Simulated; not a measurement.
Method: PBE0-D3(BJ)/def2-TZVP. No frequencies were computed at this level; a stability line speaks of the orbitals, not of the geometry.

Input:
```yaml
crystal:
  periodic: [false, false, false]
  atoms:
    - { symbol: Si, position_ang: [1.80017, 0.124258, -0.283263] }
    - { symbol: C, position_ang: [0.000666, -0.000249, 0.003392] }
    - { symbol: Si, position_ang: [-1.800062, -0.124029, 0.284001] }
    - { symbol: H, position_ang: [2.191944, -0.790887, -1.363954] }
    - { symbol: H, position_ang: [2.523783, -0.236419, 0.943141] }
    - { symbol: H, position_ang: [2.146493, 1.500374, -0.663371] }
    - { symbol: H, position_ang: [-2.496977, 0.893763, -0.513792] }
    - { symbol: H, position_ang: [-2.271555, -1.457372, -0.113086] }
    - { symbol: H, position_ang: [-2.094464, 0.090561, 1.706932] }
basis:
  gaussian: { orbitals: def2-tzvp }
hamiltonian:
  xc: pbe0
  dispersion: d3bj
relax:
  max_steps: 150
magnetization:
  spin_polarized: true
  initial_magnetization: 2
```

Output:

```
Functional definition: PBE0
980 factors; their error is unknown
mean field evaluation 1: about -16876.9010 eV, gradient 2.0e1 eV
mean field evaluation 2: about -16876.0936 eV, gradient 2.2e1 eV
mean field evaluation 4: about -16879.2453 eV, gradient 6.5e-1 eV
mean field evaluation 8: about -16879.3175 eV, gradient 1.0e-1 eV
mean field evaluation 16: about -16879.3176 eV, gradient 3.7e-5 eV
mean field -16879.31757330 eV, -620.3034796065 hartree, gradient 3.7e-5 eV, S^2 2.010667; 0 other end points of the search recorded, 0 dependent functions left out
reference -16879.31760936 eV, -620.3034809317 hartree; 21, 19 occupied and 120, 122 virtual orbitals, 980 factors
relax step   1: F+E_penalty+E_count = -16879.46614610 eV  Δ(F+E_penalty+E_count) = +0.000e0 eV  max|allowed force component| = 5.746e-1 eV/Å  Δτ_max = 0.0000 Å  (26 SCF iters, accepted)
these checks for a lower state are left out or cut short: starts, cluster_reference, orbital_swaps, neighbouring_geometries, increment
980 factors; their error is unknown
mean field -16879.33860789 eV, -620.3042526134 hartree, gradient 2.0e-5 eV, S^2 2.010749; 0 other end points of the search recorded, 0 dependent functions left out
reference -16879.33864402 eV, -620.3042539410 hartree; 21, 19 occupied and 120, 122 virtual orbitals, 980 factors
relax step   2: F+E_penalty+E_count = -16879.48696542 eV  Δ(F+E_penalty+E_count) = -2.082e-2 eV  max|allowed force component| = 2.058e-1 eV/Å  Δτ_max = 0.0154 Å  (31 SCF iters, accepted)
these checks for a lower state are left out or cut short: starts, cluster_reference, orbital_swaps, neighbouring_geometries, increment
980 factors; their error is unknown
mean field -16879.33689850 eV, -620.3041897943 hartree, gradient 2.1e-5 eV, S^2 2.010617; 0 other end points of the search recorded, 0 dependent functions left out
reference -16879.33693458 eV, -620.3041911204 hartree; 21, 19 occupied and 120, 122 virtual orbitals, 980 factors
relax step   3: F+E_penalty+E_count = -16879.48603801 eV  Δ(F+E_penalty+E_count) = +9.274e-4 eV  max|allowed force component| = 2.393e-1 eV/Å  Δτ_max = 0.0174 Å  (30 SCF iters, rejected (line search))
these checks for a lower state are left out or cut short: starts, cluster_reference, orbital_swaps, neighbouring_geometries, increment
980 factors; their error is unknown
mean field evaluation 32: about -16879.2723 eV, gradient 7.9e-4 eV
mean field -16879.34074812 eV, -620.3043312655 hartree, gradient 2.1e-5 eV, S^2 2.010739; 0 other end points of the search recorded, 0 dependent functions left out
reference -16879.34078426 eV, -620.3043325936 hartree; 21, 19 occupied and 120, 122 virtual orbitals, 980 factors
relax step   4: F+E_penalty+E_count = -16879.48926578 eV  Δ(F+E_penalty+E_count) = -2.300e-3 eV  max|allowed force component| = 2.540e-3 eV/Å  Δτ_max = 0.0069 Å  (30 SCF iters, accepted)
980 factors; their error is unknown
mean field -16879.34074812 eV, -620.3043312655 hartree, gradient 2.4e-5 eV, S^2 2.010739; 1 other end points of the search recorded, 0 dependent functions left out
reference -16879.34078426 eV, -620.3043325936 hartree; 21, 19 occupied and 120, 122 virtual orbitals, 980 factors
Total energy: -16879.48930192 eV, -620.3097905169 hartree
Atom 0 at     1.791651     0.123535    -0.282411 Å, force     0.002540     0.000091    -0.000302 eV/Å
Atom 1 at     0.000392    -0.000054     0.002427 Å, force    -0.000242    -0.000008    -0.000574 eV/Å
Atom 2 at    -1.791579    -0.123545     0.282833 Å, force    -0.002376    -0.000098     0.000475 eV/Å
Atom 3 at     2.203379    -0.803116    -1.372127 Å, force    -0.000101    -0.001515    -0.000117 eV/Å
Atom 4 at     2.534712    -0.234724     0.956585 Å, force    -0.000114     0.000607     0.001668 eV/Å
Atom 5 at     2.154753     1.513163    -0.673237 Å, force    -0.000463     0.000928    -0.001223 eV/Å
Atom 6 at    -2.508588     0.907127    -0.516716 Å, force     0.000048     0.001613    -0.000039 eV/Å
Atom 7 at    -2.282892    -1.469444    -0.120668 Å, force     0.000046    -0.000854    -0.001416 eV/Å
Atom 8 at    -2.101830     0.087058     1.723313 Å, force     0.000662    -0.000764     0.001528 eV/Å
Dipole moment:    -0.000019     0.000003    -0.000138 e Å
```

Cost: around 21 core-seconds (rough).
